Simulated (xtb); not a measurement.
Species: CCl2, SMILES `Cl[C]Cl` (charge 0, multiplicity 3).

Give a relaxed geometry from GFN2-xTB (xtb).

Several could match; the one computed here: the end point of this relaxation (other conformers can exist; outside a Z-matrix the atoms follow the SMILES, hydrogens last).
Cartesian coordinates (Å) in one orientation:
```xyz
3

Cl     1.488    -0.239     0.000
C      0.000     0.480     0.000
Cl    -1.488    -0.241     0.000
```
